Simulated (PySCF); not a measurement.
The aim was a calculation of acetonitrile (C₂H₃N), singlet, at a GFN2-xTB geometry with MP2/6-31G* in PySCF.

Here is a job for PySCF.
```python
from pyscf import gto, scf, mp

mol = gto.Mole()
mol.atom = '''
    C    -0.01475717    0.01116275   -1.16276182
    C     0.00347482   -0.00262846    0.27379184
    N     0.01797420   -0.01359621    1.41624111
    H    -0.00999740    1.04135020   -1.51688517
    H     0.86504779   -0.50670455   -1.54285244
    H    -0.91317570   -0.49067797   -1.52013028
'''
mol.basis = '6-31g*'
mol.verbose = 4
mol.build()

mf = scf.RHF(mol)
mf.max_cycles = 200
mf.conv_tol = 1e-2
mf.kernel()

pt = mp.MP2(mf)
pt.kernel()
print('E(MP2) = %.10f' % pt.e_tot)
```

The log (banner, timings and long lists left out):

```
PySCF version 2.14.0

[INPUT] verbose = 4
[INPUT] num. atoms = 6
[INPUT] num. electrons = 22
[INPUT] charge = 0
[INPUT] spin (= nelec alpha-beta = 2S) = 0
[INPUT] symmetry False subgroup None
[INPUT] Mole.unit = angstrom
[INPUT] Symbol           X                Y                Z      unit          X                Y                Z       unit  Magmom
[INPUT]  1 C     -0.014757170000   0.011162750000  -1.162761820000 AA   -0.027887009674   0.021094540297  -2.197301387901 Bohr   0.0
[INPUT]  2 C      0.003474820000  -0.002628460000   0.273791840000 AA    0.006566458132  -0.004967069529   0.517391592741 Bohr   0.0
[INPUT]  3 N      0.017974200000  -0.013596210000   1.416241110000 AA    0.033966315308  -0.025693113232   2.676307824250 Bohr   0.0
[INPUT]  4 H     -0.009997400000   1.041350200000  -1.516885170000 AA   -0.018892347958   1.967866677761  -2.866497533714 Bohr   0.0
[INPUT]  5 H      0.865047790000  -0.506704550000  -1.542852440000 AA    1.634703407760  -0.957532825571  -2.915568562217 Bohr   0.0
[INPUT]  6 H     -0.913175700000  -0.490677970000  -1.520130280000 AA   -1.725651976608  -0.927246978658  -2.872629902858 Bohr   0.0

nuclear repulsion = 59.1246965950171
number of shells = 24
number of NR pGTOs = 93
number of NR cGTOs = 48
basis = 6-31g*
ecp = {}

******** <class 'pyscf.scf.hf.RHF'> ********
method = RHF
initial guess = minao
damping factor = 0
level_shift factor = 0
DIIS = <class 'pyscf.scf.diis.CDIIS'>
diis_start_cycle = 1
diis_space = 8
diis_damp = 0
SCF conv_tol = 0.01
SCF conv_tol_grad = None
SCF max_cycles = 50
direct_scf = True
direct_scf_tol = 1e-13
<class 'pyscf.scf.hf.RHF'> does not have attributes  max_cycles
Set gradient conv threshold to 0.1
Initial guess from minao.
init E= -132.306675763808
  HOMO = -0.371448815368095  LUMO = 0.10536692776619  gap/eV = 12.97482
cycle= 1 E= -131.847713076475  delta_E= 0.459  |g|= 0.498  |ddm|= 2.34
  HOMO = -0.443692040754311  LUMO = 0.178541640865187  gap/eV = 16.93184
cycle= 2 E= -131.884490097849  delta_E= -0.0368  |g|= 0.437  |ddm|= 0.791
  HOMO = -0.460308462312542  LUMO = 0.199122825006964  gap/eV = 17.94404
cycle= 3 E= -131.924633358999  delta_E= -0.0401  |g|= 0.0472  |ddm|= 0.356
  HOMO = -0.457473407861384  LUMO = 0.209363256319888  gap/eV = 18.14555
cycle= 4 E= -131.925761882316  delta_E= -0.00113  |g|= 0.0135  |ddm|= 0.0959
  HOMO = -0.460361047414666  LUMO = 0.206997132087682  gap/eV = 18.15974
Extra cycle  E= -131.925822135737  delta_E= -6.03e-05  |g|= 0.00498  |ddm|= 0.0218
converged SCF energy = -131.925822135737

******** <class 'pyscf.mp.mp2.RMP2'> ********
nocc = 11, nmo = 48
E(RMP2) = -132.336204804728  E_corr = -0.410382668990211
E(SCS-RMP2) = -132.328029983447  E_corr = -0.402207847709361
E_corr(same-spin) = -0.104136178937183
E_corr(oppo-spin) = -0.306246490053028
E(MP2) = -132.3362048047
```

Question: What went wrong, and how is it mended?

Answer: mf.max_cycles is no attribute (max_cycle is), and conv_tol is loose. The run ends without an error, but with the wrong result: -132.33620 Eh against -132.33600 Eh for the correct input (-0.129 kcal/mol). Signs: MP2 correlation energy -0.4104 Eh in place of -0.4102 Eh. Mend: drop both lines.
```diff
 mf = scf.RHF(mol)
-mf.max_cycles = 200
-mf.conv_tol = 1e-2
 mf.kernel()
```
